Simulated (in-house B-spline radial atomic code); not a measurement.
The outermost shell (largest non-relativistic mean radius) with and without relativity; Dirac values are averaged over j. Computed with a radial B-spline atomic code at the basis-set limit: non-relativistic Hartree-Fock and Dirac-Hartree-Fock, averages of the configuration (point nuclei without relativity, finite nuclei with it).

For ions that NIST doesn't list, the configuration is carried over from the isoelectronic series.

```csv
ion,configuration,outermost shell,radius non-relativistic (bohr),radius Dirac (bohr),radius change (%),level non-relativistic (eV),level Dirac (eV)
O5+,[He] 2s1,2s,0.89424,0.89334,-0.10092,-137.883,-138.01
S5+,[Ne] 3s1,3s,1.4296,1.4255,-0.28885,-87.377,-87.62
Se5+,[Ar] 3d10 4s1,4s,1.5887,1.5659,-1.4372,-79.700,-80.874
Te5+,[Kr] 4d10 5s1,5s,1.9116,1.8481,-3.3193,-66.787,-69.168
Po5+,[Xe] 4f14 5d10 6s1,6s,2.0656,1.8661,-9.6574,-62.177,-69.417
Lv5+,[Rn] 5f14 6d10 7s1,7s,2.3092,1.8219,-21.103,-55.853,-73.647
```

Time and hardware: 12 timed runs behind this needed 0.03 to 1.8 s of wall time each (median 0.21 s), on one thread (processor not recorded).
